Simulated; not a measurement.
Reactions of C2H5AlO (`C=[CH][AlH][OH]`).

Program: an electronic-structure code. Geometries: PBE0-D4/def2-TZVP. ΔE: electronic, gas phase. CCSD(T)/CBS adds triple-zeta CCSD(T) − MP2 to the extrapolated MP2 energy (def2 sets, frozen cores). This one scheme is used for every species. Functionals use def2-TZVPP. Elements past krypton have def2 core potentials. For Se, Sn outer-core shells are correlated without core-valence functions, which leaves a few kJ/mol of doubt a bond. Scalar relativity is left out up to krypton. One conformer a species, not always the lowest. Close contacts that the SMILES don't draw, and that count in the energies: F···Al 2.04 Å in `[OH][AlH][S]BF`.

```csv
reaction,PBE0-D4 (kcal/mol),PBE-D4 (kcal/mol),ωB97M-V (kcal/mol)
`C=[CH][AlH][OH]` + `[SiH3][SeH]` → `[OH][AlH][SiH2][SeH]` + ethylene,-2.7,-3.4,1.0
`C=[CH][AlH][OH]` + `[SiH3]CC[SeH]` → `C=[CH][AlH][CH2][SiH3]` + `OC[SeH]`,37.3,36.2,39.1
`C=[CH][AlH][OH]` + `[AlH3]` → `[OH][AlH][AlH2]` + ethylene,-1.1,-1.5,3.7
`C=[CH][AlH][OH]` + `CCN` → `C=CNCC` + `[OH][AlH2]`,7.0,6.2,8.6
`C=[CH][AlH][OH]` + `FBS` → `[OH][AlH][S]BF` + ethylene,-28.0,-27.1,-28.5
`C=[CH][AlH][OH]` + `CN[SiH2]Cl` → `C=CCN[SiH2]Cl` + `[OH][AlH2]`,7.0,7.1,7.5
`C=[CH][AlH][OH]` + `[OH][SnH2][Cl]` → `C=[CH][AlH][Cl]` + `[OH][SnH2][OH]`,9.3,8.8,9.4
`C=[CH][AlH][OH]` + `C#CS` → `[OH][AlH][C]#CS` + ethylene,-15.8,-15.8,-15.3
`C=[CH][AlH][OH]` + `N[SiH2]S` → `C=[CH][AlH2]` + `N[SiH](O)S`,7.0,7.6,6.8
`C=[CH][AlH][OH]` + `CC(O)CF` → `C=[CH][Al]([OH])[OH]` + `CCCF`,-47.9,-47.2,-48.6
```

**Question.** Give the CCSD(T)/CBS values in the same order. (Best estimate.)

**Answer.** The calculation gave: -0.5, 40.7, 0.9, 9.9, -29.3, 7.7, 8.8, -16.0, 7.5, -50.1 kcal/mol.

Largest T1 diagnostic: 0.014, for `[OH][AlH][C]#CS`.

Wall-clock times of runs on species here (4 to 14 atoms): PBE0-D4/def2-TZVPP single point (27 runs), 0.35 to 17 s each on 2 to 4 threads, plus one NVIDIA H100 GPU for 2 of the runs; PBE0-D4/def2-TZVP vibrational analysis (22 runs), 6 s to 6.6 min each on 2 to 4 threads. They ran on various AMD EPYC, Arm Neoverse and Intel Xeon processors (where recorded). Some hosts and some GPUs were shared, and the program was a development build.
